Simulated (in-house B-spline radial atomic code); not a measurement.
Cm⁴⁵⁺: [Kr] 4d10 4f5

All numbers are computed (Dirac-Kohn-Sham B3LYP, spherical fractional occupations; Fermi nucleus of rms radius 5.81532 fm) with a B-spline radial code for spherical atoms, not measured.

Z_r = [3n² - l(l+1)]/(2<r>); Z_e = n√(-2ε); the last column is Slater's effective charge. Values are occupation-weighted means over j. An effective charge above Z reflects the relativistic contraction of the inner shells.

```tsv
shell	electrons	ε (eV)	<r> (bohr)	Z_r	Z_e	Slater
1s	2	-130490	0.01281	117.10	97.93	95.70
2s	2	-26392	0.05289	113.44	88.09	91.85
2p	6	-22414	0.04973	100.54	81.18	91.85
3s	2	-8190.9	0.1374	98.28	73.61	84.75
3p	6	-7070.7	0.1412	88.53	68.39	84.75
3d	10	-5977.1	0.1301	80.69	62.88	74.85
4s	2	-3409.2	0.2868	83.69	63.32	68.25
4p	6	-3014.2	0.3034	75.81	59.54	68.25
4d	10	-2594.4	0.3085	68.08	55.24	56.85
4f	5	-2215.8	0.288	62.51	51.05	48.60
```

The least bound orbital is 4f7/2 at -2208 eV, while the most diffuse is 4p3/2 (<r> = 0.3137 bohr against 0.2896 bohr): energy order and size order differ.

Spin-orbit splittings of the orbital energies (j = l + 1/2 above j = l - 1/2 when positive): 2p 4743 eV, 3p 1119 eV, 3d 221.7 eV, 4p 335.5 eV, 4d 64.64 eV, 4f 19.18 eV.

For the 1s electron the small component carries 14.1 % of the norm, the zero-frequency Breit interaction raises the level by 593 eV, self-energy by 417.6 eV, and vacuum polarisation lowers it by 111.1 eV.

The density falls to 0.001 bohr⁻³ at 0.9151 bohr; Σ<r²> = 2.7828 bohr² gives, by the non-relativistic formula and without the paramagnetism of open shells, a Langevin diamagnetic susceptibility of -2.204×10⁻⁶ cm³/mol.

Caution: exact exchange at fractional occupations of open shells leaves self-interaction of up to several eV.

The run behind this took 1.2 s of wall time on one thread (processor not recorded).
